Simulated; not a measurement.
Trend from Hf2+ to Rn2+: ionisation energy by Delta-SCF between NIST ground configurations, and size. Method: scalar-relativistic Kohn-Sham, r2SCAN, spin-unpolarised, spherical densities, finite nucleus; meta-GGA in the generalised Kohn-Sham scheme; Fermi nuclear charge, rms radius of each element as measured or else 0.836 A^(1/3) + 0.57 fm; computed with a radial shooting solver on a logarithmic mesh with Libxc functionals.

| species | configuration | configuration of the ion | IE (eV) | NIST (eV) | kind | -e(HOMO) (eV) | outermost | <r> outermost (bohr) |
|---|---|---|---|---|---|---|---|---|
| Hf2+ | [Xe] 4f14 5d2 | [Xe] 4f14 5d1 | 21.435 | 22.55 | theory | 16.405 (5d) | 5d | 2.10 |
| Ta2+ | [Xe] 4f14 5d3 | [Xe] 4f14 5d2 | 23.353 | 23 | theory | 18.093 (5d) | 5d | 1.97 |
| W2+ | [Xe] 4f14 5d4 | [Xe] 4f14 5d3 | 25.218 | 26.0 | semi-emp. | 19.733 (5d) | 5d | 1.86 |
| Re2+ | [Xe] 4f14 5d5 | [Xe] 4f14 5d4 | 27.041 | 27 | theory | 21.335 (5d) | 5d | 1.77 |
| Os2+ | [Xe] 4f14 5d6 | [Xe] 4f14 5d5 | 28.833 | 25 | theory | 22.910 (5d) | 5d | 1.68 |
| Ir2+ | [Xe] 4f14 5d7 | [Xe] 4f14 5d6 | 30.600 | 28 | theory | 24.463 (5d) | 5d | 1.61 |
| Pt2+ | [Xe] 4f14 5d8 | [Xe] 4f14 5d7 | 32.349 | 29 | theory | 26.001 (5d) | 5d | 1.55 |
| Au2+ | [Xe] 4f14 5d9 | [Xe] 4f14 5d8 | 34.084 | 30 | theory | 27.527 (5d) | 5d | 1.49 |
| Hg2+ | [Xe] 4f14 5d10 | [Xe] 4f14 5d9 | 35.809 | 34.49 | exp. | 29.048 (5d) | 5d | 1.43 |
| Tl2+ | [Xe] 4f14 5d10 6s1 | [Xe] 4f14 5d10 | 29.754 | 29.852 | exp. | 25.227 (6s) | 6s | 2.26 |
| Pb2+ | [Hg] | [Xe] 4f14 5d10 6s1 | 32.408 | 31.937 | exp. | 27.648 (6s) | 6s | 2.16 |
| Bi2+ | [Hg] 6p1 | [Hg] | 23.046 | 25.571 | exp. | 19.074 (6p) | 6p | 2.60 |
| Po2+ | [Hg] 6p2 | [Hg] 6p1 | 25.474 | 27 | semi-emp. | 21.218 (6p) | 6p | 2.46 |
| At2+ | [Hg] 6p3 | [Hg] 6p2 | 27.751 | 26.58 | semi-emp. | 23.257 (6p) | 6p | 2.34 |
| Rn2+ | [Hg] 6p4 | [Hg] 6p3 | 29.946 | 29 | semi-emp. | 25.237 (6p) | 6p | 2.24 |

Reference values: NIST Atomic Spectra Database (exp. = measured, semi-emp. = semi-empirical, theory = theoretical value adopted there). Spin polarisation and multiplet splitting are left out, so open shells lie too high by an amount that depends on their filling. Spin-orbit splitting is averaged out at the scalar-relativistic level.

Beside tabulated values, note that spin-unpolarised runs miss the spin-polarisation part of the exchange energy of open shells, and scalar-relativistic runs lack spin-orbit coupling.

Time and hardware: 30 timed runs behind this needed 0.11 to 0.13 s of wall time each (median 0.12 s), on one thread (processor not recorded).
